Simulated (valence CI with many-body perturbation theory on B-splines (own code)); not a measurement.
# E1 line list for Lv101+

Calculated by valence CI with perturbative core correlation (CI+MBPT): five valence electrons over a frozen Dirac-Fock core [Ne], radial functions for each j: 11 s, 11 p, 10 d, 8 f, 5 g, 2 h, with the one-electron correlation potential Σ1, the two-electron term Σ2, the three-electron term Σ3, Breit, model QED; selected CI, second order for the rest, scaled by the run's own slope (own B-spline code, finite nucleus).

The last digits are not significant, and no measured levels were compared; by estimate large intervals hold to a few tenths of a per cent, small ones and those within an open d or f shell to about a per cent. Among the levels kept, up to 4100 cm⁻¹ of a level comes from second order outside the variational space, and about a tenth of that is noise between levels of different J, which matters for small intervals. The start configuration was taken from a lighter ion of the sequence.

Lines 101 to 150 of 523 in falling wavelength, among levels below 9075.6 eV, chosen from the strongest by gf and those to the six lowest levels. Wavelengths and rates use the calculated energies. Electric multipoles are in the length gauge with retardation, E1 and E2 with the static RPA response of the core. Weak lines are less certain than strong ones. Lines between different terms over intervals too small for the method are left out, as are lines whose strength nearly cancels. The highest levels of a list are the least certain.

Levels are named by their leading jj configuration (3d3/2^4 stands for four electrons in 3d with j = 3/2), which in mixed levels can hold well under half, so a name can repeat and another be missing. Letters in brackets count levels of one name in rising energy.

| λ vac (nm) | Upper | Lower | A (s⁻¹) | S (a.u.) with core polarisation | S without |
| --- | --- | --- | --- | --- | --- |
| 1.135 | (3s 3p1/2^2 3d3/2 3d5/2) J=3/2 [a] | (3s 3p1/2^2 3p3/2 3d3/2) J=1/2 [a] | 3.12e+12 | 9.01e-03 | 9.07e-03 |
| 1.133 | (3s^2 3p1/2 3d3/2 3d5/2) J=1/2 | (3s^2 3p1/2 3p3/2 3d3/2) J=1/2 [a] | 3.87e+12 | 5.56e-03 | 5.61e-03 |
| 1.133 | (3s 3p1/2^2 3d5/2^2) J=1/2 | (3s 3p1/2^2 3p3/2 3d5/2) J=3/2 [b] | 4.71e+12 | 6.76e-03 | 6.81e-03 |
| 1.132 | (3s 3p1/2 3p3/2^2 3d5/2) J=5/2 [f] | (3s 3p1/2 3p3/2^3) J=3/2 [b] | 7.15e+12 | 3.07e-02 | 3.10e-02 |
| 1.132 | (3s^2 3p1/2 3d5/2^2) J=1/2 | (3s^2 3p1/2 3p3/2 3d5/2) J=1/2 | 3.04e+12 | 4.35e-03 | 4.38e-03 |
| 1.131 | (3s 3p1/2 3p3/2^2 3d5/2) J=7/2 [e] | (3s 3p1/2 3p3/2^3) J=5/2 | 7.30e+12 | 4.17e-02 | 4.20e-02 |
| 1.130 | (3s^2 3p3/2 3d3/2 3d5/2) J=7/2 [c] | (3s^2 3p3/2^2 3d3/2) J=5/2 | 6.54e+12 | 3.73e-02 | 3.75e-02 |
| 1.129 | (3s^2 3p1/2 3d5/2^2) J=1/2 | (3s^2 3p1/2 3p3/2 3d5/2) J=3/2 [b] | 6.98e+12 | 9.92e-03 | 9.99e-03 |
| 1.129 | (3s^2 3p1/2 3d5/2^2) J=9/2 | (3s^2 3p1/2 3p3/2 3d5/2) J=9/2 | 2.26e+12 | 1.61e-02 | 1.62e-02 |
| 1.129 | (3s^2 3p3/2 3d3/2 3d5/2) J=3/2 [c] | (3s^2 3p3/2^2 3d3/2) J=1/2 | 4.78e+12 | 1.36e-02 | 1.37e-02 |
| 1.129 | (3s^2 3p1/2 3p3/2 3d5/2) J=5/2 [b] | (3s^2 3p1/2 3p3/2^2) J=3/2 | 6.71e+12 | 2.86e-02 | 2.88e-02 |
| 1.128 | (3s^2 3p1/2 3d3/2 3d5/2) J=7/2 [b] | (3s^2 3p1/2 3p3/2 3d3/2) J=5/2 [b] | 4.32e+12 | 2.45e-02 | 2.47e-02 |
| 1.128 | (3s^2 3p3/2^2 3d5/2) J=5/2 [b] | (3s^2 3p3/2^3) J=3/2 | 9.25e+12 | 3.93e-02 | 3.96e-02 |
| 1.128 | (3s 3p1/2 3p3/2^2 3d5/2) J=3/2 [e] | (3s 3p1/2 3p3/2^3) J=1/2 | 5.92e+12 | 1.68e-02 | 1.69e-02 |
| 1.127 | (3s 3p1/2 3p3/2^2 3d5/2) J=3/2 [b] | (3s 3p1/2 3p3/2^3) J=3/2 [a] | 2.11e+12 | 5.96e-03 | 6.00e-03 |
| 1.124 | (3s^2 3p1/2 3d5/2^2) J=5/2 | (3s^2 3p1/2 3p3/2 3d5/2) J=5/2 [a] | 5.04e+12 | 2.12e-02 | 2.13e-02 |
| 1.124 | (3s 3p1/2 3p3/2^2 3d5/2) J=5/2 [e] | (3s 3p1/2 3p3/2^3) J=5/2 | 1.82e+12 | 7.66e-03 | 7.72e-03 |
| 1.122 | (3s^2 3p1/2 3d5/2^2) J=3/2 | (3s^2 3p1/2 3p3/2 3d5/2) J=3/2 [a] | 5.52e+12 | 1.54e-02 | 1.55e-02 |
| 1.122 | (3s 3p1/2^2 3d5/2^2) J=5/2 | (3s 3p1/2^2 3p3/2 3d5/2) J=5/2 [a] | 5.10e+12 | 2.13e-02 | 2.15e-02 |
| 1.122 | (3s^2 3p3/2 3d3/2 3d5/2) J=3/2 [c] | (3s^2 3p3/2^2 3d3/2) J=3/2 [a] | 2.21e+12 | 6.17e-03 | 6.21e-03 |
| 1.121 | (3s 3p1/2^2 3d5/2^2) J=3/2 | (3s 3p1/2^2 3p3/2 3d5/2) J=3/2 [a] | 3.38e+12 | 9.40e-03 | 9.47e-03 |
| 1.120 | (3s^2 3p3/2 3d3/2 3d5/2) J=5/2 [c] | (3s^2 3p3/2^2 3d3/2) J=5/2 | 1.92e+12 | 8.00e-03 | 8.06e-03 |
| 1.119 | (3s^2 3p1/2 3p3/2 3d5/2) J=3/2 [b] | (3s^2 3p1/2 3p3/2^2) J=5/2 | 5.24e+11 | 1.45e-03 | 1.46e-03 |
| 1.118 | (3s^2 3p1/2 3d5/2^2) J=7/2 | (3s^2 3p1/2 3p3/2 3d5/2) J=7/2 [a] | 2.41e+12 | 1.33e-02 | 1.34e-02 |
| 1.117 | (3s^2 3p3/2 3d3/2 3d5/2) J=9/2 [b] | (3s^2 3p3/2^2 3d3/2) J=7/2 | 7.16e+12 | 4.92e-02 | 4.96e-02 |
| 1.117 | (3s 3p1/2 3p3/2^2 3d5/2) J=5/2 [c] | (3s 3p1/2 3p3/2^3) J=3/2 [a] | 3.21e+12 | 1.32e-02 | 1.33e-02 |
| 1.117 | (3s 3p1/2^2 3p3/2 3d5/2) J=7/2 [b] | (3s 3p1/2^2 3p3/2^2) J=5/2 | 1.92e+12 | 1.06e-02 | 1.06e-02 |
| 1.116 | (3s 3p1/2^2 3d5/2^2) J=9/2 | (3s 3p1/2^2 3p3/2 3d5/2) J=9/2 | 2.23e+12 | 1.53e-02 | 1.54e-02 |
| 1.107 | (3s 3p1/2^2 3d3/2 3d5/2) J=5/2 [b] | (3s 3p1/2^2 3p3/2 3d3/2) J=5/2 [a] | 9.96e+11 | 4.00e-03 | 4.03e-03 |
| 1.103 | (3s^2 3p1/2 3p3/2 3d5/2) J=3/2 [b] | (3s^2 3p1/2 3p3/2^2) J=3/2 | 5.40e+09 | 1.43e-05 | 1.44e-05 |
| 1.100 | (3s^2 3p1/2 3p3/2 3d5/2) J=1/2 | (3s^2 3p1/2 3p3/2^2) J=3/2 | 5.01e+11 | 6.59e-04 | 6.64e-04 |
| 0.7700 | (3s^2 3p1/2^2 4p3/2) J=3/2 | (3s^2 3p1/2^2 4s) J=1/2 | 4.55e+13 | 4.11e-02 | 4.11e-02 |
| 0.7599 | (3s^2 3p1/2^2 4p3/2) J=3/2 | (3s 3p1/2^2 3d5/2^2) J=1/2 | 3.96e+12 | 3.43e-03 | 3.44e-03 |
| 0.7576 | (3s^2 3p1/2^2 4d3/2) J=3/2 | (3s^2 3p1/2^2 4p1/2) J=1/2 | 4.82e+13 | 4.14e-02 | 4.15e-02 |
| 0.4803 | (3s^2 3p1/2 3p3/2^2) J=5/2 | (3s^2 3p1/2^2 3d5/2) J=5/2 | 4.73e+09 | 1.55e-06 | 1.57e-06 |
| 0.3822 | (3s^2 3p1/2 3p3/2^2) J=5/2 | (3s^2 3p1/2^2 3d3/2) J=3/2 | 1.27e+11 | 2.09e-05 | 2.11e-05 |
| 0.3717 | (3s 3p1/2^2 3p3/2 3d3/2) J=7/2 | (3s^2 3p1/2^2 3d5/2) J=5/2 | 3.23e+11 | 6.54e-05 | 6.62e-05 |
| 0.3685 | (3s 3p1/2^2 3p3/2 3d3/2) J=3/2 [b] | (3s^2 3p1/2^2 3d5/2) J=5/2 | 3.77e+10 | 3.73e-06 | 3.76e-06 |
| 0.3678 | (3s 3p1/2^2 3p3/2 3d3/2) J=5/2 [b] | (3s^2 3p1/2^2 3d5/2) J=5/2 | 4.09e+10 | 6.02e-06 | 6.09e-06 |
| 0.3627 | (3s^2 3p1/2 3d3/2^2) J=5/2 | (3s^2 3p1/2^2 3d5/2) J=5/2 | 1.06e+10 | 1.49e-06 | 1.51e-06 |
| 0.3531 | (3s^2 3p1/2 3d3/2^2) J=3/2 | (3s^2 3p1/2^2 3d5/2) J=5/2 | 2.98e+10 | 2.59e-06 | 2.62e-06 |
| 0.3172 | (3s 3p1/2 3p3/2^2 3d5/2) J=7/2 [a] | (3s^2 3p1/2 3p3/2 3d5/2) J=5/2 [b] | 1.70e+13 | 2.15e-03 | 2.17e-03 |
| 0.3148 | (3s 3p1/2 3p3/2^2 3d5/2) J=9/2 [b] | (3s^2 3p1/2 3p3/2 3d5/2) J=7/2 [b] | 2.08e+13 | 3.21e-03 | 3.24e-03 |
| 0.3147 | (3s 3p1/2 3p3/2^2 3d3/2) J=5/2 [b] | (3s^2 3p1/2 3p3/2 3d3/2) J=3/2 [b] | 2.02e+13 | 1.86e-03 | 1.88e-03 |
| 0.3142 | (3s 3p1/2 3p3/2 3d3/2 3d5/2) J=9/2 | (3s 3p1/2^2 3p3/2 3d5/2) J=7/2 [b] | 1.01e+13 | 1.54e-03 | 1.55e-03 |
| 0.3138 | (3s 3p1/2 3p3/2^3) J=3/2 [a] | (3s^2 3p1/2 3p3/2^2) J=1/2 | 3.43e+12 | 2.09e-04 | 2.11e-04 |
| 0.3134 | (3s 3p1/2 3p3/2^2 3d3/2) J=1/2 [a] | (3s^2 3p1/2 3p3/2 3d3/2) J=1/2 [a] | 4.85e+13 | 1.47e-03 | 1.49e-03 |
| 0.3133 | (3s 3p1/2 3p3/2^2 3d5/2) J=9/2 [a] | (3s^2 3p1/2 3p3/2 3d5/2) J=7/2 [a] | 5.06e+13 | 7.68e-03 | 7.75e-03 |
| 0.3131 | (3s 3p1/2 3p3/2^2 3d5/2) J=1/2 [b] | (3s^2 3p1/2 3p3/2 3d5/2) J=3/2 [b] | 3.52e+13 | 1.07e-03 | 1.08e-03 |
| 0.3130 | (3s 3p1/2 3p3/2^2 3d3/2) J=5/2 [c] | (3s^2 3p1/2 3p3/2 3d3/2) J=3/2 [b] | 1.41e+13 | 1.28e-03 | 1.30e-03 |

Time and hardware: the run behind this took 2.7 min of wall time on one thread of Arm Neoverse V2. The host was shared, so the time is rough.
